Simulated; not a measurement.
`N#[C][GaH][F]` + `C[SeH]` → `C[Se][GaH][F]` + `C#N` at 298.15 K and 1 bar (ligand exchange at a Ga–C bond).

Computed with an electronic-structure code on PBE0-D4/def2-TZVP structures; ΔE is electronic, products minus reactants. CCSD(T)/CBS is the MP2 limit (def2-TZVPP, def2-QZVPP) plus CCSD(T) − MP2 in def2-TZVPP, frozen cores. This one scheme is used for every species. For Ga, Se outer-core shells are correlated without core-valence functions, which leaves a few kJ/mol of doubt a bond. Scalar relativity is left out up to krypton. One conformer a species, not always the lowest.

| species | CCSD(T)/CBS energy (Eh) | H − E (kJ/mol) | S (J/(mol·K)) |
| --- | --- | --- | --- |
| `N#[C][GaH][F]` | -2117.11015 | 60.1 | 310.9 |
| `C[SeH]` | -2441.15625 | 129.5 | 267.5 |
| `C[Se][GaH][F]` | -4464.97288 | 144.5 | 358.7 |
| `C#N` | -93.32098 | 52.4 | 201.2 |

H − E and S are ideal-gas, rigid-rotor, harmonic terms from PBE0-D4/def2-TZVP, for one conformer and one mirror image of each species. 1 Eh = 2625.50 kJ/mol, R = 8.31446 J/(mol·K).

Question: By hand: ΔE, ΔH, ΔS and ΔG.

Answer: ΔE = (-4464.97288) + (-93.32098) − (-2117.11015) − (-2441.15625) = -0.02746 Eh = -72.1 kJ/mol. Δ(H − E) = 144.5 + 52.4 − 60.1 − 129.5 = 7.3, so ΔH = -64.8 kJ/mol. ΔS = 358.7 + 201.2 − 310.9 − 267.5 = -18.5 J/(mol·K). ΔG = -64.8 − 298.15 × (-18.5)/1000 = -59.3 kJ/mol.

Question: By hand: the equilibrium constant, and the temperature at which ΔG would vanish if ΔH and ΔS stayed fixed.

Answer: log₁₀ K = −ΔG/(RT ln 10) = 10.4. ΔG = 0 at ΔH/ΔS = 3503 K, far beyond where these terms or the molecules hold.

ΔH outweighs TΔS. A doubt of 5 kJ/mol in ΔE shifts log₁₀ K by 0.9 here. Other conformers and mirror images would add mixing entropy, several J/(mol·K) or more a flexible species. These are equilibria of isolated gas molecules and say nothing of rates. Largest T1 diagnostic: 0.015 (customary marks: 0.02 for closed shells, 0.045 for open ones).

Wall times of runs on species here (3 to 8 atoms): PBE0-D4/def2-TZVPP single point (4 runs), 0.3 to 3.6 s each on 2 to 4 threads; CCSD(T)/def2-QZVPP single point, 3.6 s on 2 threads; MP2/def2-QZVPP single point (3 runs), 9.5 to 21 s each on 2 to 4 threads; PBE0-D4/def2-TZVP relaxation (4 runs), 1.3 s to 2 min each on 2 to 4 threads; CCSD(T)/def2-TZVPP single point (4 runs), 0.6 s to 2.9 min each on 2 to 4 threads; PBE0-D4/def2-TZVP vibrational analysis (4 runs), 3.6 s to 2.2 min each on 2 to 4 threads. The processor wasn't recorded. The program was a development build.
